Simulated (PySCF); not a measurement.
This PySCF input asks for the NMR shieldings of `C=CC[Se][GeH2][C](=C)C`, C6H12GeSe; the geometry comes from GFN2-xTB.

```python
import basis_set_exchange as bse
import numpy as np
from pyscf import gto, dft
from pyscf.prop import nmr

atoms = """
C    -4.279594    0.656684    0.306444
C    -3.615327    0.040354   -0.655631
C    -2.352501   -0.699993   -0.437205
Se   -0.829046    0.299855   -1.276044
Ge    0.849788   -0.632977    0.055547
C     2.575579    0.260702   -0.265590
C     2.674677    1.213725   -1.178514
C     3.725149   -0.193042    0.574497
H    -3.938599    0.642215    1.329268
H    -5.192649    1.192684    0.114330
H    -3.965532    0.073852   -1.679735
H    -2.368560   -1.680548   -0.914384
H    -2.120344   -0.798064    0.624349
H     0.951864   -2.136695   -0.172234
H     0.430483   -0.528286    1.517396
H     3.600861    1.731653   -1.380497
H     1.819446    1.518303   -1.766261
H     4.630305    0.362557    0.337073
H     3.908235   -1.255643    0.414337
H     3.490617   -0.056659    1.630425
"""
names = dict.fromkeys(["C", "Se", "Ge", "H"], "pcSseg-1")
basis = {el: gto.basis.parse(bse.get_basis(n, elements=[el], fmt="nwchem")) for el, n in names.items()}
mol = gto.M(atom=atoms, basis=basis, charge=0, verbose=0)
mf = dft.RKS(mol, xc="PBE0")
mf.grids.level = 2
mf.grids.alignment = dft.numint.BLKSIZE   # the property module wants whole blocks of grid points
mf.conv_tol = 1e-9
mf.kernel()

calc = nmr.RKS(mf)   # GIAO
C = mf.mo_coeff
Co = C[:, mf.mo_occ > 0]
resp = mf.gen_response(singlet=True, hermi=2)
def vind(x):   # induced exchange potential for any number of trial vectors
    d = np.einsum("pi,xij,qj->xpq", C, 2 * x.reshape(-1, C.shape[1], Co.shape[1]), Co, optimize=True)
    return np.einsum("xpq,pi,qj->xij", resp(d - d.transpose(0, 2, 1)), C, Co, optimize=True).ravel()
mo1, _ = nmr.rhf.solve_mo1(calc, with_cphf=vind)
sigma = calc.kernel(mo1)
for i, s in enumerate(sigma):   # ppm
    w = np.linalg.eigvalsh((s + s.T) / 2)
    print("%2d %-2s iso %8.1f  s11 %8.1f  s22 %8.1f  s33 %8.1f" % (i, mol.atom_pure_symbol(i), w.mean(), *w))
```

Problem. Give the expected output.

Solution. 
```
 0 C  iso     61.4  s11    -51.0  s22     78.1  s33    157.0
 1 C  iso     42.9  s11    -81.2  s22     50.0  s33    159.8
 2 C  iso    151.7  s11    127.4  s22    156.8  s33    170.7
 3 Se iso   1946.6  s11   1445.3  s22   1740.4  s33   2654.0
 4 Ge iso   1416.7  s11   1291.0  s22   1356.7  s33   1602.4
 5 C  iso     36.0  s11    -69.6  s22     19.3  s33    158.1
 6 C  iso     52.1  s11    -59.5  s22     70.8  s33    144.9
 7 C  iso    159.8  s11    145.4  s22    145.8  s33    188.1
 8 H  iso     26.1  s11     22.2  s22     25.0  s33     31.0
 9 H  iso     26.3  s11     23.4  s22     25.1  s33     30.4
10 H  iso     25.4  s11     22.4  s22     24.3  s33     29.6
11 H  iso     28.1  s11     21.7  s22     26.8  s33     35.7
12 H  iso     28.7  s11     21.8  s22     28.8  s33     35.6
13 H  iso     26.6  s11     19.3  s22     22.6  s33     37.8
14 H  iso     26.7  s11     19.3  s22     23.1  s33     37.5
15 H  iso     25.6  s11     23.0  s22     24.6  s33     29.2
16 H  iso     26.3  s11     21.9  s22     24.7  s33     32.4
17 H  iso     29.6  s11     25.6  s22     27.5  s33     35.6
18 H  iso     29.6  s11     25.0  s22     28.6  s33     35.1
19 H  iso     29.6  s11     24.9  s22     28.8  s33     35.0
```

These numbers come from an equivalent density-fitted implementation of the same equations, which agrees with the script to about 0.01 ppm for H and up to a few tenths of a ppm for heavy atoms, so last digits may differ.

Relativistic effects, spin–orbit coupling among them, are left out; they matter for Ge, Se and for the light atoms bonded to it.

Size and cost of the density-fitted run: 244 basis functions, 79 s wall time on 1 thread of an Arm Neoverse V2, shared host; peak memory 1.1 GiB.
